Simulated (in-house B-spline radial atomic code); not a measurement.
**RPA and G0W0 on PBEsol: Am**

Configuration [Rn] 5f7 7s2, highest spin, mean-field start PBEsol. Computed with an all-electron radial atomic-structure program (B-spline basis): all electrons, scalar-relativistic (spin-free one-electron X2C), finite nucleus, each spin shell either full or empty, empty states to l = 9 with an (l + 1/2)⁻⁴ tail; G0W0 by contour deformation at full frequency.

Without the two-electron picture change, the correlation of inner shells comes somewhat too large for so heavy an element.

Command:
```bash
python run_gw.py task.json out
```
Settings (radii: box in bohr, nucleus in fm):
```
Z                        95
electrons                95
configuration            [Rn] 5f7 7s2
hamiltonian              x2c
method                   pbesol
lmax                     9
rms_radius               5.9048
spin_polarised           True
box_radius               40
intervals                71
ion_configuration        [Rn] 5f7 7s1
```

Cost of the run: 43 s on 1 thread of Arm Neoverse N1, with other jobs on the host.

Energies (hartree):

```csv
term,value
mean-field total,-30392.76403
Hartree-Fock functional on these orbitals,-30391.71102
direct second order,-10.366
second-order exchange,2.5718
SOSEX correction,2.3591
```

(1) What is the RPA correlation energy, and what remains with SOSEX?

Quasi-particle levels (eV):

```tsv
level	occupied	mean field	Σx - vxc	Σc	QP weight	G0W0
7s down	yes	-3.601	-1.18	?	?	?
6d up	no	-1.499	4.21	-2.42	0.638	0.293
```

G0W0 = mean field + (Σx - vxc) + Σc, with Σc (partial-wave tail included) taken at the quasi-particle energy. Only the outer levels were computed. Levels of low weight are left out. An empty level above zero is unbound and depends on the box.

(2) Where does G0W0 put 7s down?

(3) What does it cost to remove one electron (to [Rn] 5f7 7s1) by differences of total energies, each species on its own start (correlation terms add to the Hartree-Fock functional)?

## Answers

(1) RPA gives -8.8583 hartree (-2.54 eV per electron); RPA + SOSEX gives -6.4991, and the second-order doubles -7.7946 hartree (no singles). SOSEX takes back 27 % of the RPA value.

(2) At -5.963 eV, with Σc = -1.18 eV and a quasi-particle weight of 0.778. The tabulated removal energy is 5.974 eV (NIST, measured); the calculation leaves out spin-orbit coupling, Breit and QED terms, and what these don't explain is the method's own error.

(3) PBEsol 5.784 eV, Hartree-Fock functional 4.703 eV, + RPA 6.297 eV, + RPA + SOSEX 6.010 eV, + second order 7.618 eV. Tabulated: 5.974 eV (NIST, measured); the calculation leaves out spin-orbit coupling, Breit and QED terms, and what these don't explain is the method's own error.
